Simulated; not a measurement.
The numbers below are computed, except where a source is named.
Neutral oganesson inside a hard spherical wall (all orbitals vanish at R), configuration held at [Rn] 5f14 6d10 7s2 7p6 and not refilled when levels cross. Level of theory: scalar-relativistic Kohn-Sham, LDA (Slater exchange, Perdew-Wang correlation), spin-polarised, spherical densities, point nucleus (a radial shooting solver on a logarithmic mesh with Libxc functionals). Eigenvalues in eV for spin up, with the zero of energy where the potential of the charges vanishes at infinity; a dash marks a level that is unbound or too diffuse for the functional's potential to be trusted. A positive occupied level is held by the wall or, in an anion where self-interaction has pushed it up, behind a barrier. The pressure on the wall is -dE/dV.

R (bohr)  E (hartree)  kinetic (hartree)    e(6p)    e(6d)    e(7s)   e(7p)  e(7d, empty)  e(6f, empty)  pressure (GPa)
free      -54465.2360          79085.064  -112.00  -36.131  -28.877  -7.288             -             -               0
15        -54465.2360          79085.069  -112.00  -36.131  -28.877  -7.288         1.006         2.514        < 0.0001
10        -54465.2359          79085.067  -111.99  -36.121  -28.867  -7.280         1.652         4.596         0.00433
7         -54465.2262          79085.159  -111.62  -35.760  -28.531  -6.977         3.476         7.468           0.669
6         -54465.1949          79085.372  -110.87  -35.038  -27.873  -6.348         5.370         9.299            3.81
4         -54464.4655          79089.206  -103.83  -28.404  -21.960   0.934        20.332        19.434             174
3         -54461.1217          79104.758  -89.404  -15.237   -8.768  21.298        54.915        38.146            1970
2.5       -54454.2433          79134.653  -71.668    1.726   11.656  53.581        102.99        62.184            8630

Time and hardware: 8 timed runs behind this needed 0.5 to 0.56 s of wall time each (median 0.52 s), on one thread (processor not recorded).
